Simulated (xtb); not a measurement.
Input for xtb:
```
$ xtb mol.xyz --gfn 1 --chrg -1 --uhf 1 --json

# file mol.xyz
5

Te    -0.00000000     0.00000000    -0.00000000
Cl     1.50529057    -1.91103356    -0.16539007
Cl     1.91460967     1.50159192     0.15746220
Cl    -1.50510087     1.91713111    -0.06769397
Cl    -1.91479936    -1.50768947     0.07562184
```

Problem. Estimate the total energy that GFN1-xTB (xtb) returns for this input.

Solution. -21.1421 Eh

Problem. What partial charges in atom order does GFN1-xTB give?

Solution. Te1 0.38, Cl2 -0.35, Cl3 -0.35, Cl4 -0.35, Cl5 -0.35
